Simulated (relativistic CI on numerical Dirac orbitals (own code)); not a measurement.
A reference radial Dirac CI calculation of Ac+ gave the lowest total energy -25705.50965 Ha in 12 SCF steps, from this input:

```
atom Ac  Z=89  charge=1  electrons=88
nucleus A=227  rms_radius_fm=5.6697
hamiltonian dirac-coulomb  breit=on  qed=on  c_scale=1
orbitals kli  potential=per-configuration
slater_scale 1
correlation none
mixing on
grid step=0.0125 r_max=161.8
scf mixing=0.4 start=green max_iterations=150 tolerance=2e-08 node_fill=0.05
configurations
  [Rn] 7s2
end
```

One setting was then changed, and the output read:

```
SCF 1: [Rn] 7s2
 iter      energy (Ha)   residual   last orbital (Ha)
    1    -25737.255189   2.14e+00     -0.45963
    2    -25759.202562   8.76e-01     -0.38692
    3    -25761.759712   3.19e-01     -0.38393
    4    -25762.047443   3.27e-02     -0.40006
    5    -25762.046492   4.74e-02     -0.39028
    6    -25762.050991   5.83e-03     -0.39488
    7    -25762.051304   5.25e-05     -0.39441
    8    -25762.051310   1.33e-05     -0.39441
    9    -25762.051313   2.29e-05     -0.39441
   10    -25762.051313   1.40e-07     -0.39441
   11    -25762.051313   3.80e-08     -0.39441
   12    -25762.051313   3.02e-09     -0.39441
orbital energies (Ha): 5p1/2 -7.8376  5p3/2 -6.2839  5d3/2 -3.3363  5d5/2 -3.1126  6s -1.7640  6p1/2 -1.2040  6p3/2 -0.9575  7s -0.3944
configuration averages (Ha): Dirac-Coulomb, Breit, QED
  7s2                         -25762.051313   33.293498   23.264637
levels: no., configuration, term, J, E (cm-1), weight
   1 7s2                    1S   0                0.0  1.00
lowest total energy -25705.493178 Ha
end: converged
```

Which setting was changed?
A. charge
B. configuration list
C. node fill of the KLI weights
D. start potential

C. The node fill of the KLI weights 0.
